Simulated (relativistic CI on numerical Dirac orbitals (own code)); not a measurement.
Computed by Dirac-Coulomb-Breit CI, KLI orbitals optimised for each configuration, a model potential for QED, unscaled Slater integrals (own radial code, finite nucleus).

The strongest absorption lines from the ground level of an ion, among the configurations computed and to levels below about 45300 eV (vacuum wavelength in Å, gf): 0.3512 (0.94), 0.3513 (0.91), 0.3973 (0.61), 0.5219 (1.3), 0.5237 (2), 0.5237 (2.7), 0.6532 (0.6), 0.9461 (0.64).

Problem. Which ion is it?
A. Cm87+
B. Fl105+
C. Fl107+
D. Fl103+

Solution. B. Fl105+ has 9 electrons and the ground level 2s2 2p5 2P°_3/2; the strongest line goes to 2s2 2p4 3d 2D_5/2. The pattern of lines fixes the number of electrons, and along that sequence the line energies rise steadily with the charge (about as its square where n changes within one kind of shell, about linearly where n is kept but much faster in heavy ions where fine structure, which grows about as Z⁴, sets the gap, and irregularly where shells cross), which fixes Z. Configurations outside the model, such as inner-shell arrays, can give stronger lines. At this charge energies of transitions that change n are usually good to better than 1 %, and those within a shell (Δn = 0) to a few per cent.

LS names give the leading component of a level, which can be under half, so a name can repeat, a term be missing and a line seem to break the LS rules.

Cost: the calculation behind this needed 1.2 s of wall time on one thread (processor not recorded).
